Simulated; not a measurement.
Start from `[SiH3][AlH][CH2]CCl` and change one atom or group to get `[F][AlH][CH2]CCl`.

PBE0-D4/def2-TZVP geometries, multiplicity 1. Each molecule was computed in one conformer, which needn't be the lowest.

| property | `[SiH3][AlH][CH2]CCl` |
| --- | --- |
| size of the dipole moment (ωB97M-V/def2-TZVPP) / D | 1.79 |
| LUMO energy (PBE0/def2-TZVPP) / eV | -2.06 |
| HOMO energy (ωB97M-V/def2-TZVPP) / eV | -9.57 |
| HOMO energy (PBE/def2-TZVPP) / eV | -6.43 |
| HOMO–LUMO gap (ωB97M-V/def2-TZVPP) / eV | 9.14 |
| HOMO–LUMO gap (PBE/def2-TZVPP) / eV | 3.62 |

Question: What does the change do to each property? (An estimate is asked.)

Answer: The calculation gave: 
| property | `[F][AlH][CH2]CCl` | shift |
| --- | --- | --- |
| size of the dipole moment (ωB97M-V/def2-TZVPP) / D | 1.65 | -0.14 |
| LUMO energy (PBE0/def2-TZVPP) / eV | -1.16 | 0.90 |
| HOMO energy (ωB97M-V/def2-TZVPP) / eV | -10.26 | -0.69 |
| HOMO energy (PBE/def2-TZVPP) / eV | -6.73 | -0.30 |
| HOMO–LUMO gap (ωB97M-V/def2-TZVPP) / eV | 10.65 | 1.51 |
| HOMO–LUMO gap (PBE/def2-TZVPP) / eV | 4.79 | 1.17 |

With PBE0 the HOMO falls by 0.49 eV and the LUMO rises by 0.90 eV, so the gap widens by about 1.39 eV. PBE moves the HOMO by -0.30 eV and ωB97M-V by -0.69 eV. Dipoles are sizes alone; their direction can turn.

Positive LUMOs are unbound, so they and the gaps depend on the basis.

Wall times of runs on species here (10 to 13 atoms): PBE0-D4/def2-TZVPP single point (2 runs), 2 to 4.9 s each; B97M-V/def2-TZVPP single point, 11 s; PBE0-D4/def2-TZVP relaxation (2 runs), 15 to 36 s each; PBE0-D4/def2-TZVP vibrational analysis, 2.7 min. They ran on 4 threads of Arm Neoverse V1 or Intel Xeon Platinum 8581C (where recorded). Some hosts were shared with other jobs. The program was a development build.
